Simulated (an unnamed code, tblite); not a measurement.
Forces on the cluster BiC₈⁺ at its PBE-D4/def2-SVP geometry. Charge 1, multiplicity 1.

In the def2 sets Bi takes a core potential; there is no spin–orbit coupling. The xTB rows come from tblite. The restricted singlet is unstable towards broken spin symmetry at other levels; at PBE-D4/def2-TZVP this wasn't settled. Another isomer (singlet) lies 0.87 eV lower at PBE0-D4/def2-TZVP; other spin states weren't run for this one.

GFN1-xTB (tblite), largest force 2.47 eV/Å:

```xyz
9
positions Å, forces eV/Å
Bi    0.592    2.509   -1.776   -0.339   -0.789    0.664
C    -1.144   -1.743    1.725    0.032    0.726   -0.419
C    -0.049   -1.526    0.870    0.839    0.360   -0.762
C    -1.265    0.675    0.480    0.949    1.664   -1.553
C     1.613    0.682   -1.457   -0.836   -1.261    1.253
C    -1.192   -0.547    1.102    0.002   -0.887    0.484
C     1.429   -0.385   -0.748    0.299    1.439   -0.993
C    -0.949    1.633   -0.258    0.163   -1.577    0.756
C     0.966   -1.299    0.063   -1.108    0.325    0.569
```

GFN2-xTB (tblite), largest force 2.12 eV/Å:

```
Bi -0.471 -0.252 0.456
C -0.010 0.115 -0.056
C 0.594 0.544 -0.698
C 0.905 1.353 -1.353
C -0.687 -1.493 1.280
C 0.177 -0.015 -0.112
C 0.020 0.833 -0.473
C 0.175 -1.794 0.867
C -0.704 0.708 0.088
```

PBE-D4/def2-TZVP (unnamed code), largest force 0.76 eV/Å:

```
Bi 0.028 -0.498 0.256
C 0.127 0.254 -0.224
C 0.313 0.167 -0.303
C 0.279 0.317 -0.363
C -0.233 -0.236 0.285
C 0.083 0.116 -0.121
C -0.263 0.122 0.106
C -0.080 -0.642 0.407
C -0.255 0.399 -0.044
```

Wall-clock times with 9 atoms in the input: PBE-D4/def2-TZVP single point in the unnamed code, 4.3 s on 4 threads, on Arm Neoverse V2. Each time covers all that its run computed. The hosts were shared, so the times are rough. The unnamed code was a development build.
